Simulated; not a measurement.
Values are calculated unless marked as measured or tabulated.
Trend from Hf to Rn: ionisation energy by Delta-SCF between NIST ground configurations, and size. Code: a radial shooting solver on a logarithmic mesh with Libxc functionals. Model: scalar-relativistic Kohn-Sham, BLYP, spin-unpolarised, spherical densities, finite nucleus; Fermi nuclear charge, rms radius of each element as measured or else 0.836 A^(1/3) + 0.57 fm.

Hf: configuration [Xe] 4f14 5d2 6s2; configuration of the ion [Xe] 4f14 5d1 6s2; IE (eV) 6.378; NIST (eV) 6.825; kind exp.; outermost 6s; <r> outermost (bohr) 3.45
Ta: configuration [Xe] 4f14 5d3 6s2; configuration of the ion [Xe] 4f14 5d3 6s1; IE (eV) 8.391; NIST (eV) 7.550; kind exp.; outermost 6s; <r> outermost (bohr) 3.31
W: configuration [Xe] 4f14 5d4 6s2; configuration of the ion [Xe] 4f14 5d4 6s1; IE (eV) 8.812; NIST (eV) 7.864; kind exp.; outermost 6s; <r> outermost (bohr) 3.19
Re: configuration [Xe] 4f14 5d5 6s2; configuration of the ion [Xe] 4f14 5d5 6s1; IE (eV) 9.187; NIST (eV) 7.834; kind exp.; outermost 6s; <r> outermost (bohr) 3.08
Os: configuration [Xe] 4f14 5d6 6s2; configuration of the ion [Xe] 4f14 5d6 6s1; IE (eV) 9.527; NIST (eV) 8.438; kind exp.; outermost 6s; <r> outermost (bohr) 2.99
Ir: configuration [Xe] 4f14 5d7 6s2; configuration of the ion [Xe] 4f14 5d7 6s1; IE (eV) 9.842; NIST (eV) 8.967; kind exp.; outermost 6s; <r> outermost (bohr) 2.91
Pt: configuration [Xe] 4f14 5d9 6s1; configuration of the ion [Xe] 4f14 5d9; IE (eV) 9.235; NIST (eV) 8.959; kind exp.; outermost 6s; <r> outermost (bohr) 2.94
Au: configuration [Xe] 4f14 5d10 6s1; configuration of the ion [Xe] 4f14 5d10; IE (eV) 9.461; NIST (eV) 9.226; kind exp.; outermost 6s; <r> outermost (bohr) 2.88
Hg: configuration [Hg]; configuration of the ion [Xe] 4f14 5d10 6s1; IE (eV) 10.689; NIST (eV) 10.438; kind exp.; outermost 6s; <r> outermost (bohr) 2.71
Tl: configuration [Hg] 6p1; configuration of the ion [Hg]; IE (eV) 5.191; NIST (eV) 6.108; kind exp.; outermost 6p; <r> outermost (bohr) 3.86
Pb: configuration [Hg] 6p2; configuration of the ion [Hg] 6p1; IE (eV) 6.539; NIST (eV) 7.417; kind exp.; outermost 6p; <r> outermost (bohr) 3.39
Bi: configuration [Hg] 6p3; configuration of the ion [Hg] 6p2; IE (eV) 7.824; NIST (eV) 7.286; kind exp.; outermost 6p; <r> outermost (bohr) 3.08
Po: configuration [Hg] 6p4; configuration of the ion [Hg] 6p3; IE (eV) 9.083; NIST (eV) 8.418; kind exp.; outermost 6p; <r> outermost (bohr) 2.84
At: configuration [Hg] 6p5; configuration of the ion [Hg] 6p4; IE (eV) 10.330; NIST (eV) 9.318; kind exp.; outermost 6p; <r> outermost (bohr) 2.65
Rn: configuration [Rn]; configuration of the ion [Hg] 6p5; IE (eV) 11.577; NIST (eV) 10.749; kind exp.; outermost 6p; <r> outermost (bohr) 2.49

Reference values: NIST Atomic Spectra Database (exp. = measured, semi-emp. = semi-empirical, theory = theoretical value adopted there). Spin polarisation and multiplet splitting are left out, so open shells lie too high by an amount that depends on their filling. Spin-orbit splitting is averaged out at the scalar-relativistic level.

Beside tabulated values, note that spin-unpolarised runs miss the spin-polarisation part of the exchange energy of open shells, and scalar-relativistic runs lack spin-orbit coupling.

Timing: 30 timed runs behind this took 0.2 to 0.24 s of wall time each (median 0.21 s), on one thread (processor not recorded).
